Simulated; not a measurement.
Isomers of C₂H₇BZn, relaxed with PBE0-D4/def2-TZVP; electronic energies, one conformer each and not always the lowest. Functionals use def2-TZVPP; CBS adds triple-zeta CCSD(T) − MP2 to the MP2 limit of def2-TZVPP and def2-QZVPP.

Scalar relativity is left out up to krypton.

Problem. Order them by energy at frozen-core CCSD(T)/CBS, lowest first. (Estimate.)
A. `BC[CH2][ZnH]`
B. `[BH2][Zn][CH2]C`
C. `B[CH](C)[ZnH]`
D. `B[CH2][Zn][CH3]`

Solution. D (0.0 kJ/mol), C (45.7 kJ/mol), A (105.7 kJ/mol), B (131.2 kJ/mol).

Problem. How do B2PLYP, B3LYP, r2SCAN-D4, HF/CBS(def2) place them (kJ/mol, against `B[CH2][Zn][CH3]`)? (An estimate is asked.)

Solution. The calculation gave: 
```csv
isomer,B2PLYP,B3LYP,r2SCAN-D4,HF/CBS(def2)
`B[CH](C)[ZnH]`,47.3,46.9,42.0,44.0
`[BH2][Zn][CH2]C`,132.1,127.7,137.4,116.0
`BC[CH2][ZnH]`,105.3,103.0,104.6,89.1
```

B3LYP here is the variant with VWN-RPA as its local correlation; programs differ in this.

Wall-clock times of runs on species here (11 atoms): PBE0-D4/def2-TZVPP single point (4 runs), 2.3 to 3.4 s each; PBE0-D4/def2-TZVP relaxation (4 runs), 17 to 50 s each. They ran on 4 threads of various AMD EPYC, Arm Neoverse and Intel Xeon processors. The hosts were shared, and the program was a development build.
